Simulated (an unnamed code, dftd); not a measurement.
System: SiN2H5Cl, charge 0, singlet. SiN2H5Cl (SMILES N[SiH](N)Cl).
B3LYP-D3(BJ)/def2-TZVP minimum from the unnamed code:
```
Si
N 1 1.7009
H 2 1.0079 1 120.50
H 2 1.0085 3 111.89 1 151.30
N 1 1.7019 2 107.99 3 -160.58
H 5 1.0061 1 121.65 2 -152.92
H 5 1.0070 6 112.99 1 157.79
H 1 1.4751 2 105.80 3 -32.52
Cl 1 2.0860 8 104.44 2 -123.55
```
Charge 0, spin multiplicity 1.

Quantity: enthalpy of formation at 298 K (by atomisation, with harmonic B3LYP-D3(BJ) thermal terms and the atoms' measured values of the G2/97 table; no spin-orbit terms), in kcal/mol. UHF or UKS for unpaired electrons; spin-orbit terms are left out. Correlated methods leave the cores frozen. Rows without X2C or -DK are non-relativistic. CBS(X,Y): correlation extrapolated as X^-3, Hartree-Fock from the larger set. A bracket is a step between two methods taken in the basis named. The functionals are non-relativistic, so their misses hold any scalar relativity. Double hybrids freeze cores in their MP2 part. '+ core + X2C': CCSD(T) terms for core correlation (cc-pwCVTZ, 1s frozen past Ne) and scalar relativity (cc-pVTZ-DK). Where a partner has so few electrons that a lower coupled-cluster level is exact, that level stands in.

| level | program | enthalpy of formation at 298 K (kcal/mol) | difference against the last row |
|---|---|---|---|
| PBE-D4/def2-TZVPD | unnamed code + dftd4 | -92.9 | -5.3 |
| PBE0/def2-TZVPD | unnamed code | -75.8 | 11.8 |
| B2PLYP-D3(BJ)/def2-TZVPD | unnamed code + dftd3 | -76.9 | 10.7 |
| CCSD(T)/cc-pV(D+d)Z | unnamed code | -1.2 | 86.4 |
| CCSDT(Q)/cc-pV(D+d)Z | unnamed code | -1.8 | 85.8 |
| CCSD(T)/CBS(cc-pV(T+d)Z,cc-pV(Q+d)Z) + [CCSDT(Q) - CCSD(T)]/cc-pV(D+d)Z + core + X2C | unnamed code | -87.6 | 0.0 |
